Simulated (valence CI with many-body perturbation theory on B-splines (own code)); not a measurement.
**Level structure of Pa LIII**

Level of theory: relativistic CI+MBPT: three valence electrons over a frozen Dirac-Fock core [Kr], radial functions for each j: 7 s, 7 p, 8 d, 6 f, 4 g, 1 h, with the one-electron correlation potential Σ1, the two-electron term Σ2, the three-electron term Σ3, Breit, model QED; selected CI, second order for the rest, scaled by the run's own slope (own B-spline code, finite nucleus).

No measured spectrum was set against this ion. As an estimate, large intervals hold to a few tenths of a per cent, small ones and those within an open d or f shell to about a per cent. The list stops below the first excitations out of the core. Only levels of the ground parity were solved; by the run's estimate the other parity begins above the list, which can be wrong where configurations are misplaced.

Levels 1 to 19 of 19, with energies above the lowest level, (4d3/2^3) J=3/2. "Leading %" is the weight of the configuration and term that name the level; weights of strongly mixed levels are sums over their largest components and can fall short, so below about 35 % the name and the second component can differ from the true leading terms, or belong to a minority configuration. In the jj column 3d3/2^4 stands for four electrons in 3d with j = 3/2. Lifetimes count E1, E2, E3, M1 and M2 decay at the calculated energies, and are blank where another channel may lead or the interval is too uncertain; long ones can be off by a factor of two.

```csv
No.,Configuration,Term,J,E (eV),Leading %,g,Lifetime,Second component,Leading jj
1,4d³,²D,3/2,0.00,41,0.746,,41 % 4d³ ⁴F,4d3/2^3 (99 %)
2,4d³,⁴F,5/2,51.04,80,1.059,645 ns,18 % 4d³ ²D,4d3/2^2 4d5/2 (100 %)
3,4d³,⁴P,3/2,53.93,38,1.160,827 ns,34 % 4d³ ⁴F,4d3/2^2 4d5/2 (99 %)
4,4d³,²H,9/2,56.59,49,1.028,,41 % 4d³ ²G,4d3/2^2 4d5/2 (100 %)
5,4d³,²G,7/2,56.70,50,1.033,454 μs,27 % 4d³ ⁴F,4d3/2^2 4d5/2 (99 %)
6,4d³,⁴P,1/2,56.86,56,1.789,2.21 μs,44 % 4d³ ²P,4d3/2^2 4d5/2 (100 %)
7,4d³,²D,5/2,69.21,49,1.214,8.41 μs,26 % 4d³ ⁴P,4d3/2^2 4d5/2 (98 %)
8,4d³,⁴F,7/2,106.70,71,1.135,375 ns,27 % 4d³ ²G,4d3/2 4d5/2^2 (99 %)
9,4d³,⁴F,9/2,109.50,49,1.131,636 ns,40 % 4d³ ²H,4d3/2 4d5/2^2 (99 %)
10,4d³,⁴P,3/2,111.65,40,1.101,337 ns,37 % 4d³ ²D,4d3/2 4d5/2^2 (100 %)
11,4d³,²P,1/2,113.27,56,1.534,502 ns,44 % 4d³ ⁴P,4d3/2 4d5/2^2 (100 %)
12,4d³,⁴P,5/2,113.50,46,1.325,594 ns,32 % 4d³ ²D,4d3/2 4d5/2^2 (98 %)
13,4d³,²H,11/2,114.49,100,1.084,1.65 μs,,4d3/2 4d5/2^2 (100 %)
14,4d³,²F,5/2,118.77,44,1.079,1.02 μs,43 % 4d³ ²D,4d3/2 4d5/2^2 (99 %)
15,4d³,²F,7/2,118.79,75,1.080,1.29 μs,23 % 4d³ ²G,4d3/2 4d5/2^2 (99 %)
16,4d³,²D,3/2,129.39,83,0.858,730 ns,12 % 4d³ ²P,4d3/2 4d5/2^2 (98 %)
17,4d³,²G,9/2,165.11,48,1.173,328 ns,41 % 4d³ ⁴F,4d5/2^3 (99 %)
18,4d³,²P,3/2,171.78,45,1.163,316 ns,38 % 4d³ ²D,4d5/2^3 (99 %)
19,4d³,²D,5/2,177.07,58,1.174,277 ns,21 % 4d³ ²F,4d5/2^3 (98 %)
```

The ionisation energy to 4d² ³F2 of the next ion comes out as 3042.2 eV (NIST: 3040 ± 4 eV (theoretical)). All 19 levels together are meant to be complete up to 179.16 eV.

Cost: the run behind this needed 37 s of wall time on one thread of Arm Neoverse V1. The host was shared, so the time is rough.
